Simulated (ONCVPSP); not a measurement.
LDA (Perdew-Wang 92) ONCV dataset for beryllium, scalar-relativistic all-electron reference.

Input for ONCVPSP 4.0.1:

```
# ATOM AND REFERENCE CONFIGURATION
# atsym  z   nc   nv     iexc    psfile
  Be 4.00    1    1  -001012      upf
#
#   n    l    f
    1    0    2.00
    2    0    2.00
#
# PSEUDOPOTENTIAL AND OPTIMIZATION
# lmax
    2
#
#   l,   rc,      ep,       ncon, nbas, qcut
    0    1.55    0.00    4    9    3.80
    1    1.65    0.34    5    8    4.10
    2    1.20    0.27    4    8    8.50
#
# LOCAL POTENTIAL
# lloc, lpopt,  rc(5),   dvloc0
    4    5    1.10    3.00
#
# VANDERBILT-KLEINMAN-BYLANDER PROJECTORs
# l, nproj, debl
    0    2    1.80
    1    3    1.20
    2    3    1.40
#
# MODEL CORE CHARGE
# icmod, fcfact, rcfact
    3    2.25    1.10
#
# LOG DERIVATIVE ANALYSIS
# epsh1, epsh2, depsh
   -2.00    5.00    0.02
#
# OUTPUT GRID
# rlmax, drl
    6.00    0.01
#
# TEST CONFIGURATIONS
# ncnf
    4
# nvcnf
#   n    l    f
    1
    2    0    1.00
#
    1
    2    0    1.50
#
    2
    2    0    1.00
    2    1    1.00
#
    2
    2    0    0.00
    2    1    2.00
#
```

Command:

```bash
oncvpsp.x < Be.dat > Be.out
```

The program printed (shortened: citation, most of the input echo, consistency checks and plot data are left out):

```
ONCVPSP  (Optimized Norm-Conservinng Vanderbilt PSeudopotential)
scalar-relativistic version 4.0.1

#   n    l    f        energy (Ha)
    1    0    2.00    -3.8567191E+00
    2    0    2.00    -2.0580353E-01

Reference configufation results
  iterations    22
  all-electron total energy (Ha)   -1.44493013D+01

Begin loop to  construct optimized pseudo wave functions
and semi-local pseudopoentials for all angular momenta

   Wellstate for l =  0  n =  3
     eigenvalue =   1.5942
     asymptotic potential =   2.0942
     half-point radius =  2.7229

Calculating optimized projector #   1

 for l=   0

    Fraction of norm inside rc  0.162452
    Optimizing pswf for qcut=   3.81 a_B^-1,  ecut=   7.24 Ha
    Residual kinetic energy error=  3.50D-04 Ha

    Energy error per electron        Cutoff
         Ha          eV             Ha
         0.01000     0.27211        2.94
         0.00100     0.02721        6.03
         0.00010     0.00272       13.14
         0.00001     0.00027       54.56

Calculating optimized projector #   2

 for l=   0

    Fraction of norm inside rc  0.231827
    Optimizing pswf for qcut=   3.81 a_B^-1,  ecut=   7.24 Ha
    Residual kinetic energy error=  8.54D-03 Ha

    Energy error per electron        Cutoff
         Ha          eV             Ha
         0.01000     0.27211        7.08
         0.00100     0.02721       47.26
         0.00010     0.00272      123.83
         0.00001     0.00027      144.16

WARNING wellstate: moderately localized bound state found for n= 2 l=  1
WARNING scattering state with energy  0.05000000
WARNING will be used for the first projector

   Wellstate for l =  1  n =  2
     eigenvalue =   0.0500
     asymptotic potential =   0.5500
     half-point radius =  3.0214

   Wellstate for l =  1  n =  3
     eigenvalue =   1.2500
     asymptotic potential =   1.7500
     half-point radius =  2.9999

   Wellstate for l =  1  n =  4
     eigenvalue =   2.4500
     asymptotic potential =   2.9500
     half-point radius =  3.4072

Calculating optimized projector #   1

 for l=   1

    Fraction of norm inside rc  0.374044
    Optimizing pswf for qcut=   4.09 a_B^-1,  ecut=   8.38 Ha
    Residual kinetic energy error=  6.84D-03 Ha

    Energy error per electron        Cutoff
         Ha          eV             Ha
         0.01000     0.27211        7.48
         0.00100     0.02721       25.69
         0.00010     0.00272       61.60
         0.00001     0.00027       72.38

Calculating optimized projector #   2

 for l=   1

    Fraction of norm inside rc  0.288412
    Optimizing pswf for qcut=   4.09 a_B^-1,  ecut=   8.38 Ha
    Residual kinetic energy error=  2.40D-02 Ha

    Energy error per electron        Cutoff
         Ha          eV             Ha
         0.01000     0.27211       10.50
         0.00100     0.02721       15.89
         0.00010     0.00272       48.21
         0.00001     0.00027       89.14

Calculating optimized projector #   3

 for l=   1

    Fraction of norm inside rc  0.142404
    Optimizing pswf for qcut=   4.09 a_B^-1,  ecut=   8.38 Ha
    Residual kinetic energy error=  4.01D-02 Ha

    Energy error per electron        Cutoff
         Ha          eV             Ha
         0.01000     0.27211       12.06
         0.00100     0.02721       16.89
         0.00010     0.00272       52.67
         0.00001     0.00027       69.46

   Wellstate for l =  2  n =  3
     eigenvalue =   0.2700
     asymptotic potential =   0.7700
     half-point radius =  6.8100

   Wellstate for l =  2  n =  4
     eigenvalue =   1.6700
     asymptotic potential =   2.1700
     half-point radius =  3.7617

   Wellstate for l =  2  n =  5
     eigenvalue =   3.0700
     asymptotic potential =   3.5700
     half-point radius =  3.7160

Calculating optimized projector #   1

 for l=   2

    Fraction of norm inside rc  0.002540
    Optimizing pswf for qcut=   8.50 a_B^-1,  ecut=  36.14 Ha
    Residual kinetic energy error=  3.70D-08 Ha

    Energy error per electron        Cutoff
         Ha          eV             Ha
         0.01000     0.27211        1.35
         0.00100     0.02721        3.06
         0.00010     0.00272        7.23
         0.00001     0.00027       15.29

Calculating optimized projector #   2

 for l=   2

    Fraction of norm inside rc  0.041932
    Optimizing pswf for qcut=   8.50 a_B^-1,  ecut=  36.14 Ha
    Residual kinetic energy error=  1.39D-06 Ha

    Energy error per electron        Cutoff
         Ha          eV             Ha
         0.01000     0.27211        5.30
         0.00100     0.02721       11.33
         0.00010     0.00272       20.47
         0.00001     0.00027       29.59

Calculating optimized projector #   3

 for l=   2

    Fraction of norm inside rc  0.066703
    Optimizing pswf for qcut=   8.50 a_B^-1,  ecut=  36.14 Ha
    Residual kinetic energy error=  6.05D-06 Ha

    Energy error per electron        Cutoff
         Ha          eV             Ha
         0.01000     0.27211        7.84
         0.00100     0.02721       16.00
         0.00010     0.00272       25.60
         0.00001     0.00027       34.32

Construct Vanderbilt / Kleinmman-Bylander projectors

B matrix Hermiticity error, ll=   0
   1   2    4.9387E-05

  Orthonormal projector coefficients  4.2082E+00  8.2553E-01

B matrix Hermiticity error, ll=   1
   1   2    3.6071E-05
   1   3   -5.1699E-05
   2   3    3.9459E-05

  Orthonormal projector coefficients -6.1308E+01 -3.6779E+00 -1.4414E+00

B matrix Hermiticity error, ll=   2
   1   2    1.5882E-06
   1   3   -5.2516E-06
   2   3    1.3459E-05

  Orthonormal projector coefficients -4.1968E+01 -3.1775E+00 -7.6692E-01

Model core correction analysis
  based on d2Exc/dn_idn_j

d2excae - all-electron derivatives

   -4.573385D-02

d2excps - pseudofunction derivatives with no core correction

   -4.844528D-02

rms 2nd derivative error    2.711428E-03

rmatch, rhocmatch    1.0333    0.2590

Teter function model core charge with specified parameters

d2excps - pseudofunction derivatives with core correction

   -4.776521D-02

rms 2nd derivative error    2.031363E-03

Pseudoatom total energy   -0.995647

Diagnostic tests using Vanderbilt-Kleinman-Bylander pseudopotentials
  1 or more projectors used as specified by nproj input data

   l    rcore       rmatch      e in        delta e   norm test  slope test

   0   1.5519534   1.5990740  -0.2058035  -0.0000002   1.0000102   1.0000066
   0   1.5519534   1.5990740   1.5941965   0.0000049   1.0000973   1.0000973

   1   1.6575111   1.7078368   0.0500000   0.0000066   1.0000465   1.0000465
   1   1.6575111   1.7078368   1.2500000   0.0000007   1.0000672   1.0000672
   1   1.6575111   1.7078368   2.4500000   0.0000130   1.0000953   1.0000953

   2   1.2071562   1.2438081   0.2700000  -0.0000630   1.0000398   1.0000398
   2   1.2071562   1.2438081   1.6700000  -0.0000434   1.0000688   1.0000688
   2   1.2071562   1.2438081   3.0700000  -0.0000204   1.0001158   1.0001158

 Testing for bound ghosts
   n   l    E NL Schr. Eq   E Basis Diag.   E Cutoff

   1   0       -0.205804       -0.162710    143.72

       1                       -0.882877    143.19  WARNING - GHOST(-)
   2   1       -0.077172       -0.025936    143.19

 Testing for highly-localized positive-energy ghosts
       l    <radius>/rc     E Basis Diag.   E Cutoff

       2        0.902593      105.807146    301.37  WARNING - GHOST(+)

Test configuration 0

   n   l     f        eae           eps        diff
   1   0  2.0000   -3.85671908
   2   0  2.0000   -0.20580353   -0.20580371   -1.81D-07

    Total energies and differences
      AE_ref= -1.44493013D+01  AE_tst= -1.44493013D+01  dif=  0.00D+00
      PS_ref= -9.95647389D-01  PS_tst= -9.95647389D-01  dif= -5.55D-16
      PSP excitation error=  5.55D-16

Test configuration 1

   n   l     f        eae           eps        diff
   1   0  2.0000   -4.27849389
   2   0  1.0000   -0.50128149   -0.49961556    1.67D-03

    Total energies and differences
      AE_ref= -1.44493013D+01  AE_tst= -1.40997026D+01  dif=  3.50D-01
      PS_ref= -9.95647389D-01  PS_tst= -6.46595606D-01  dif=  3.49D-01
      PSP excitation error=  5.47D-04

Test configuration 2

   n   l     f        eae           eps        diff
   1   0  2.0000   -4.05262691
   2   0  1.5000   -0.34761241   -0.34720048    4.12D-04

    Total energies and differences
      AE_ref= -1.44493013D+01  AE_tst= -1.43115522D+01  dif=  1.38D-01
      PS_ref= -9.95647389D-01  PS_tst= -8.57977398D-01  dif=  1.38D-01
      PSP excitation error=  7.91D-05

Test configuration 3

   n   l     f        eae           eps        diff
   1   0  2.0000   -3.90463869
   2   0  1.0000   -0.22548965   -0.22525534    2.34D-04
   2   1  1.0000   -0.09554447   -0.09561131   -6.68D-05

    Total energies and differences
      AE_ref= -1.44493013D+01  AE_tst= -1.43200155D+01  dif=  1.29D-01
      PS_ref= -9.95647389D-01  PS_tst= -8.66504195D-01  dif=  1.29D-01
      PSP excitation error=  1.43D-04

Test configuration 4

   n   l     f        eae           eps        diff
   1   0  2.0000   -3.94494350
   2   1  2.0000   -0.10967263   -0.10968490   -1.23D-05

    Total energies and differences
      AE_ref= -1.44493013D+01  AE_tst= -1.41895236D+01  dif=  2.60D-01
      PS_ref= -9.95647389D-01  PS_tst= -7.36490929D-01  dif=  2.59D-01
      PSP excitation error=  6.21D-04
```

Note: ghosts flagged at negative energy: p at -24.0 eV; GHOST(+) flags only above 600 eV. A true bound ghost makes a file unfit for plane-wave use.

The run took about 5.5 s on one core of a shared server CPU.
